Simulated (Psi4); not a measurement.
F3In, charge +1, doublet, geometry from GFN2-xTB (such geometries of metal compounds can be far from the true shape) (a state made from the parent by changing its charge; the spin is typed, not shown lowest) (core potentials on In).

Input for Psi4:
```
memory 2 GB

molecule mol {
1 2
In   -0.011187    0.005548   -0.004320
F    -1.766588   -1.128011    0.051516
F     0.064543    1.972146   -0.708780
F     1.762951   -0.874342    0.680785
}

set {
  basis def2-sv(p)
  reference uks
}

energy('b3lyp')
print_variables()
```

What is the computed total energy (Psi4 with B3LYP/def2-SV(P))?

-489.0407 Eh

Estimate the nuclear repulsion energy that B3LYP/def2-SV(P) returns for this input.

178.9198 Eh

What number of basis functions does B3LYP/def2-SV(P) give?

68

What is the computed <S^2> (B3LYP/def2-SV(P))?

0.758

These values belong to the state on which the SCF converged, which isn't shown to be the lowest.
